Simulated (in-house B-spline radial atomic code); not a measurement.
Ionisation energies along the 100-electron series, configuration [Rn] 5f14, as differences of self-consistent energies. Dirac energy differences include first-order Breit, QED and recoil terms. NIST's values go from ground level to ground level; the uncertainty of those that are theory runs from under 0.1 % in few-electron ions to several per cent in heavy many-electron ones. Computed with a radial B-spline atomic code at the basis-set limit: Dirac-Hartree-Fock, average of the configuration, finite nuclei.

For ions that NIST doesn't list, the configuration is carried over from the isoelectronic series.

```json
{"ion": "No2+", "configuration after": "[Rn] 5f13", "ionisation energy (eV)": "24.8", "IE/(q+1)² (eV)": "2.7608", "Breit and QED recoil part (eV)": "0.14149", "tabulated value (eV)": "25.8", "tabulated kind": "semi-empirical", "computed minus tabulated (eV)": "-1.0"}
{"ion": "Lr3+", "configuration after": "[Rn] 5f13", "ionisation energy (eV)": "?", "IE/(q+1)² (eV)": "?", "Breit and QED recoil part (eV)": "?", "tabulated value (eV)": "?", "tabulated kind": "semi-empirical", "computed minus tabulated (eV)": "?"}
{"ion": "Rf4+", "configuration after": "[Rn] 5f13", "ionisation energy (eV)": "?", "IE/(q+1)² (eV)": "?", "Breit and QED recoil part (eV)": "?", "tabulated value (eV)": "?", "tabulated kind": "tabulated theory", "computed minus tabulated (eV)": "?"}
{"ion": "Db5+", "configuration after": "[Rn] 5f13", "ionisation energy (eV)": "83.9", "IE/(q+1)² (eV)": "2.3303", "Breit and QED recoil part (eV)": "0.19858", "tabulated value (eV)": "86", "tabulated kind": "tabulated theory", "computed minus tabulated (eV)": "-2.1"}
{"ion": "Sg6+", "configuration after": "[Rn] 5f13", "ionisation energy (eV)": "106.9", "IE/(q+1)² (eV)": "2.1814", "Breit and QED recoil part (eV)": "0.21132", "tabulated value (eV)": "109", "tabulated kind": "tabulated theory", "computed minus tabulated (eV)": "-2.1"}
{"ion": "Bh7+", "configuration after": "[Rn] 5f13", "ionisation energy (eV)": "131.4", "IE/(q+1)² (eV)": "2.0529", "Breit and QED recoil part (eV)": "0.22209", "tabulated value (eV)": "134", "tabulated kind": "tabulated theory", "computed minus tabulated (eV)": "-2.6"}
{"ion": "Hs8+", "configuration after": "[Rn] 5f13", "ionisation energy (eV)": "157.3", "IE/(q+1)² (eV)": "1.942", "Breit and QED recoil part (eV)": "0.23118", "tabulated value (eV)": "159.9", "tabulated kind": "tabulated theory", "computed minus tabulated (eV)": "-2.6"}
{"ion": "Mt9+", "configuration after": "[Rn] 5f13", "ionisation energy (eV)": "184.6", "IE/(q+1)² (eV)": "1.8461", "Breit and QED recoil part (eV)": "0.23873", "tabulated value (eV)": "187", "tabulated kind": "tabulated theory", "computed minus tabulated (eV)": "-2.4"}
{"ion": "Ds10+", "configuration after": "[Rn] 5f13", "ionisation energy (eV)": "213.3", "IE/(q+1)² (eV)": "1.7625", "Breit and QED recoil part (eV)": "0.24485", "tabulated value (eV)": "216", "tabulated kind": "tabulated theory", "computed minus tabulated (eV)": "-2.7"}
{"ion": "Rg11+", "configuration after": "[Rn] 5f13", "ionisation energy (eV)": "243.2", "IE/(q+1)² (eV)": "1.689", "Breit and QED recoil part (eV)": "0.24963", "tabulated value (eV)": "-", "tabulated kind": "-", "computed minus tabulated (eV)": "-"}
{"ion": "Cn12+", "configuration after": "[Rn] 5f13", "ionisation energy (eV)": "274.5", "IE/(q+1)² (eV)": "1.624", "Breit and QED recoil part (eV)": "0.25306", "tabulated value (eV)": "-", "tabulated kind": "-", "computed minus tabulated (eV)": "-"}
{"ion": "Fl14+", "configuration after": "[Rn] 5f13", "ionisation energy (eV)": "?", "IE/(q+1)² (eV)": "?", "Breit and QED recoil part (eV)": "?", "tabulated value (eV)": "-", "tabulated kind": "-", "computed minus tabulated (eV)": "-"}
{"ion": "Mc15+", "configuration after": "[Rn] 5f13", "ionisation energy (eV)": "375.7", "IE/(q+1)² (eV)": "1.4675", "Breit and QED recoil part (eV)": "0.25536", "tabulated value (eV)": "-", "tabulated kind": "-", "computed minus tabulated (eV)": "-"}
{"ion": "Lv16+", "configuration after": "[Rn] 5f13", "ionisation energy (eV)": "411.8", "IE/(q+1)² (eV)": "1.4251", "Breit and QED recoil part (eV)": "0.25338", "tabulated value (eV)": "-", "tabulated kind": "-", "computed minus tabulated (eV)": "-"}
{"ion": "Ts17+", "configuration after": "[Rn] 5f13", "ionisation energy (eV)": "449.2", "IE/(q+1)² (eV)": "1.3865", "Breit and QED recoil part (eV)": "0.25001", "tabulated value (eV)": "-", "tabulated kind": "-", "computed minus tabulated (eV)": "-"}
{"ion": "Og18+", "configuration after": "[Rn] 5f13", "ionisation energy (eV)": "487.8", "IE/(q+1)² (eV)": "1.3512", "Breit and QED recoil part (eV)": "0.24518", "tabulated value (eV)": "-", "tabulated kind": "-", "computed minus tabulated (eV)": "-"}
```

Fill in the row of Lr3+.

ionisation energy (eV): 42.7; IE/(q+1)² (eV): 2.6702; Breit and QED recoil part (eV): 0.16499; tabulated value (eV): 43.6; computed minus tabulated (eV): -0.9.

Fill in the row of Rf4+.

ionisation energy (eV): 62.5; IE/(q+1)² (eV): 2.4985; Breit and QED recoil part (eV): 0.18342; tabulated value (eV): 64; computed minus tabulated (eV): -1.5.

Fill in the row of Fl14+.

ionisation energy (eV): 340.7; IE/(q+1)² (eV): 1.5142; Breit and QED recoil part (eV): 0.25593.

Where a p, d or f electron is removed, the computed value is a mean over both j, so it misses the tabulated one by a part of the spin-orbit splitting; averaging over terms and missing correlation add to the gap, relatively most at low charge.

Cost: 32 timed runs behind this took 1.2 to 3.5 s of wall time each (median 1.7 s), on one thread (processor not recorded).
